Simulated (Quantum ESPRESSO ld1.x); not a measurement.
Input (ld1.x (Quantum ESPRESSO 7.5)):

```
 &input
    atom='Pb',
    iswitch=1,
    rel=2,
    dft='PBE',
    config='[Hg]',
    rel_dist='average',
    verbosity='high',
    lsmall=.true.,
    prefix='ld1',
    max_out_wfc=37,
    file_charge='ld1.rho',
 /
```

Standard output:

```
     Program LD1 v.7.5 starts

     --------------------------- All-electron run ----------------------------

     dirac relativistic calculation

     atomic number is 82.00
     dft =PBE   lsd =0 sic =0 latt =0  beta=0.20 tr2=1.0E-14
     Exchange-correlation= PBE
                           (   1   4   3   4   0   0   0)
     mesh =2127 r(mesh) =  99.61181 a.u. xmin = -8.00 dx = 0.00800
     1 Ry =  13.60569312 eV, c = 137.03599908

     n l j   nl                  e(Ry)          e(Ha)          e(eV)
     Spin orbit split results
     1 0 0.5 1S 1( 2.00)   -6467.767281524   -3233.883640762 -87998.4568234
     2 0 0.5 2S 1( 2.00)   -1156.804534866    -578.402267433 -15739.1275047
     2 1 0.5 2P 1( 2.00)   -1110.796285551    -555.398142776 -15113.1533834
     2 1 1.5 2P 1( 4.00)    -949.836635778    -474.918317889 -12923.1857834
     3 0 0.5 3S 1( 2.00)    -278.592708589    -139.296354295  -3790.4468994
     3 1 0.5 3P 1( 2.00)    -257.867516714    -128.933758357  -3508.4662988
     3 1 1.5 3P 1( 4.00)    -221.953623387    -110.976811694  -3019.8328873
     4 0 0.5 4S 1( 2.00)     -64.027064402     -32.013532201   -871.1325898
     4 1 0.5 4P 1( 2.00)     -55.062238816     -27.531119408   -749.1599240
     4 1 1.5 4P 1( 4.00)     -46.271406659     -23.135703330   -629.5545594
     3 2 1.5 3D 1( 4.00)    -187.961595308     -93.980797654  -2557.3477847
     3 2 2.5 3D 1( 6.00)    -180.321269363     -90.160634682  -2453.3958545
     5 0 0.5 5S 1( 2.00)     -11.798676048      -5.899338024   -160.5291656
     5 1 0.5 5P 1( 2.00)      -8.743525068      -4.371762534   -118.9617189
     5 1 1.5 5P 1( 4.00)      -7.101730820      -3.550865410    -96.6239702
     4 2 1.5 4D 1( 4.00)     -31.690375482     -15.845187741   -431.1695238
     4 2 2.5 4D 1( 6.00)     -30.050111541     -15.025055771   -408.8525959
     6 0 0.5 6S 1( 2.00)      -2.016227506      -1.008113753    -27.4321727
     5 2 1.5 5D 1( 4.00)      -2.896129822      -1.448064911    -39.4038536
     5 2 2.5 5D 1( 6.00)      -2.704087978      -1.352043989    -36.7909912
     4 3 2.5 4F 1( 6.00)     -11.177433776      -5.588716888   -152.0767339
     4 3 3.5 4F 1( 8.00)     -10.807664820      -5.403832410   -147.0457709
     Averaged results
     1 0     1S 1( 2.00)   -6467.767281524   -3233.883640762 -87998.4568234
     2 0     2S 1( 2.00)   -1156.804534866    -578.402267433 -15739.1275047
     2 1     2P 1( 6.00)   -1003.489852369    -501.744926184 -13653.1749834
     3 0     3S 1( 2.00)    -278.592708589    -139.296354295  -3790.4468994
     3 1     3P 1( 6.00)    -233.924921163    -116.962460581  -3182.7106912
     4 0     4S 1( 2.00)     -64.027064402     -32.013532201   -871.1325898
     4 1     4P 1( 6.00)     -49.201684045     -24.600842022   -669.4230142
     3 2     3D 1(10.00)    -183.377399741     -91.688699870  -2494.9766266
     5 0     5S 1( 2.00)     -11.798676048      -5.899338024   -160.5291656
     5 1     5P 1( 6.00)      -7.648995569      -3.824497785   -104.0698864
     4 2     4D 1(10.00)     -30.706217118     -15.353108559   -417.7793671
     6 0     6S 1( 2.00)      -2.016227506      -1.008113753    -27.4321727
     5 2     5D 1(10.00)      -2.780904716      -1.390452358    -37.8361362
     4 3     4F 1(14.00)     -10.966137230      -5.483068615   -149.2018979

     final scf error:  8.2E-15 reached in  27 iterations

     Etot =  -41855.641902 Ry,  -20927.820951 Ha, -569475.019190 eV

     Ekin =   48741.244339 Ry,   24370.622169 Ha,  663158.412903 eV
     Encl = -105863.904795 Ry,  -52931.952397 Ha,-1440351.801436 eV
     Eh   =   16046.618788 Ry,    8023.309394 Ha,  218325.370887 eV
     Exc  =    -779.600234 Ry,    -389.800117 Ha,  -10607.001544 eV

     normalization and overlap integrals

     s(1S/1S) =  1.000000  <r> =   0.0160  <r2> =    0.0004  r(max) =   0.0098
     LC norm =  0.90204621 + SC norm =  0.09795379 =  1.00000000
     s(1S/2S) = -0.000000
     s(1S/3S) = -0.000000
     s(1S/4S) =  0.000000
     s(1S/5S) =  0.000000
     s(1S/6S) =  0.000000
     s(2S/2S) =  1.000000  <r> =   0.0669  <r2> =    0.0054  r(max) =   0.0571
     LC norm =  0.97741466 + SC norm =  0.02258534 =  1.00000000
     s(2S/3S) =  0.000000
     s(2S/4S) =  0.000000
     s(2S/5S) =  0.000000
     s(2S/6S) =  0.000000
     s(2P/2P) =  1.000000  <r> =   0.0549  <r2> =    0.0038  r(max) =   0.0425
     LC norm =  0.97732899 + SC norm =  0.02267101 =  1.00000000
     s(2P/3P) =  0.000000
     s(2P/4P) =  0.000000
     s(2P/5P) =  0.000000
     s(2P/2P) =  1.000000  <r> =   0.0638  <r2> =    0.0050  r(max) =   0.0499
     LC norm =  0.98006204 + SC norm =  0.01993796 =  1.00000000
     s(2P/3P) =  0.000000
     s(2P/4P) =  0.000000
     s(2P/5P) =  0.000000
     s(3S/3S) =  1.000000  <r> =   0.1739  <r2> =    0.0347  r(max) =   0.1616
     LC norm =  0.99240308 + SC norm =  0.00759692 =  1.00000000
     s(3S/4S) =  0.000000
     s(3S/5S) =  0.000000
     s(3S/6S) =  0.000000
     s(3P/3P) =  1.000000  <r> =   0.1644  <r2> =    0.0316  r(max) =   0.1504
     LC norm =  0.99245895 + SC norm =  0.00754105 =  1.00000000
     s(3P/4P) =  0.000000
     s(3P/5P) =  0.000000
     s(3P/3P) =  1.000000  <r> =   0.1807  <r2> =    0.0379  r(max) =   0.1655
     LC norm =  0.99325347 + SC norm =  0.00674653 =  1.00000000
     s(3P/4P) =  0.000000
     s(3P/5P) =  0.000000
     s(4S/4S) =  1.000000  <r> =   0.3840  <r2> =    0.1666  r(max) =   0.3625
     LC norm =  0.99738344 + SC norm =  0.00261656 =  1.00000000
     s(4S/5S) =  0.000000
     s(4S/6S) =  0.000000
     s(4P/4P) =  1.000000  <r> =   0.3853  <r2> =    0.1691  r(max) =   0.3596
     LC norm =  0.99748073 + SC norm =  0.00251927 =  1.00000000
     s(4P/5P) =  0.000000
     s(4P/4P) =  1.000000  <r> =   0.4198  <r2> =    0.2003  r(max) =   0.3927
     LC norm =  0.99778684 + SC norm =  0.00221316 =  1.00000000
     s(4P/5P) =  0.000000
     s(3D/3D) =  1.000000  <r> =   0.1570  <r2> =    0.0289  r(max) =   0.1292
     LC norm =  0.99336531 + SC norm =  0.00663469 =  1.00000000
     s(3D/4D) =  0.000000
     s(3D/5D) =  0.000000
     s(3D/3D) =  1.000000  <r> =   0.1619  <r2> =    0.0306  r(max) =   0.1334
     LC norm =  0.99357709 + SC norm =  0.00642291 =  1.00000000
     s(3D/4D) =  0.000000
     s(3D/5D) = -0.000000
     s(5S/5S) =  1.000000  <r> =   0.8543  <r2> =    0.8181  r(max) =   0.7876
     LC norm =  0.99929759 + SC norm =  0.00070241 =  1.00000000
     s(5S/6S) =  0.000000
     s(5P/5P) =  1.000000  <r> =   0.9130  <r2> =    0.9400  r(max) =   0.8264
     LC norm =  0.99938539 + SC norm =  0.00061461 =  1.00000000
     s(5P/5P) =  1.000000  <r> =   1.0047  <r2> =    1.1389  r(max) =   0.9024
     LC norm =  0.99948236 + SC norm =  0.00051764 =  1.00000000
     s(4D/4D) =  1.000000  <r> =   0.4246  <r2> =    0.2083  r(max) =   0.3834
     LC norm =  0.99798894 + SC norm =  0.00201106 =  1.00000000
     s(4D/5D) =  0.000000
     s(4D/4D) =  1.000000  <r> =   0.4356  <r2> =    0.2191  r(max) =   0.3927
     LC norm =  0.99806757 + SC norm =  0.00193243 =  1.00000000
     s(4D/5D) = -0.000000
     s(6S/6S) =  1.000000  <r> =   2.1771  <r2> =    5.3213  r(max) =   1.9142
     LC norm =  0.99988532 + SC norm =  0.00011468 =  1.00000000
     s(5D/5D) =  1.000000  <r> =   1.2669  <r2> =    1.8598  r(max) =   1.0505
     LC norm =  0.99967178 + SC norm =  0.00032822 =  1.00000000
     s(5D/5D) =  1.000000  <r> =   1.3123  <r2> =    1.9977  r(max) =   1.0847
     LC norm =  0.99969298 + SC norm =  0.00030702 =  1.00000000
     s(4F/4F) =  1.000000  <r> =   0.4508  <r2> =    0.2434  r(max) =   0.3483
     LC norm =  0.99842910 + SC norm =  0.00157090 =  1.00000000
     s(4F/4F) =  1.000000  <r> =   0.4571  <r2> =    0.2503  r(max) =   0.3511
     LC norm =  0.99846125 + SC norm =  0.00153875 =  1.00000000

     LC charge = 79.44290211 + SC charge =  0.55709789 = 80.00000000

     ------------------------ End of All-electron run ------------------------
```

Run on one thread of a shared host, so times are rough (Intel(R) Xeon(R) Processor @ 2.60GHz): 0.83 s of CPU time, 1.3 s wall, 27 iterations on 2127 mesh points.
